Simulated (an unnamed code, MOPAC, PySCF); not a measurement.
adamantane-like cage (HSi)3(methylSi)O6, neutral singlet in the gas phase. The geometry has C3v symmetry (within 0.05 Å) and had no frequency check at the DFT level, so a distortion to lower symmetry isn't ruled out.

Z-matrix (Å, degrees):
```
Si
O 1 1.6830
Si 2 1.6732 1 117.62
O 3 1.6771 2 105.57 1 -55.68
O 3 1.6771 2 105.57 1 55.68
Si 5 1.6771 3 116.82 2 -55.51
O 6 1.6732 5 105.57 3 55.51
O 6 1.6771 7 105.57 1 55.68
Si 8 1.6771 6 116.82 7 -55.51
O 9 1.6732 8 105.57 6 55.51
H 3 1.4645 2 113.33 1 180.00
H 6 1.4645 7 113.33 1 180.00
H 9 1.4645 10 113.33 1 180.00
C 1 1.8348 2 113.84 3 -180.00
H 14 1.1007 1 110.21 2 179.38
H 14 1.1007 15 108.72 1 120.90
H 14 1.1007 15 108.72 16 118.20
```
Charge 0, multiplicity 1.

All levels are single points at this geometry (B3LYP-D3(BJ)/def2-SVP); Pople sets use spherical d functions. Orbital energies aren't observables, and empty levels follow the basis.

```json
[
 {"level": "B3LYP-D3(BJ)/def2-SVP in the unnamed code", "HOMO (eV)": "-8.81", "LUMO (eV)": "0.91", "gap (eV)": "9.72", "dipole (D)": "1.20", "vertical IE, Delta-SCF (eV)": "–"},
 {"level": "PBE-D3(BJ)/def2-SVP in the unnamed code", "HOMO (eV)": "-7.37", "LUMO (eV)": "0.11", "gap (eV)": "7.49", "dipole (D)": "1.28", "vertical IE, Delta-SCF (eV)": "–"},
 {"level": "B3LYP/6-31G* in PySCF", "HOMO (eV)": "-8.72", "LUMO (eV)": "0.81", "gap (eV)": "9.53", "dipole (D)": "1.25", "vertical IE, Delta-SCF (eV)": "10.81"},
 {"level": "PM3 in MOPAC", "HOMO (eV)": "-8.74", "LUMO (eV)": "1.57", "gap (eV)": "10.31", "dipole (D)": "0.52", "vertical IE, Delta-SCF (eV)": "–"},
 {"level": "PM6 in MOPAC", "HOMO (eV)": "-11.22", "LUMO (eV)": "-0.14", "gap (eV)": "11.08", "dipole (D)": "1.26", "vertical IE, Delta-SCF (eV)": "–"},
 {"level": "PM7 in MOPAC", "HOMO (eV)": "-11.36", "LUMO (eV)": "-0.76", "gap (eV)": "10.60", "dipole (D)": "1.30", "vertical IE, Delta-SCF (eV)": "–"}
]
```

The unnamed code is a program for electronic structure.
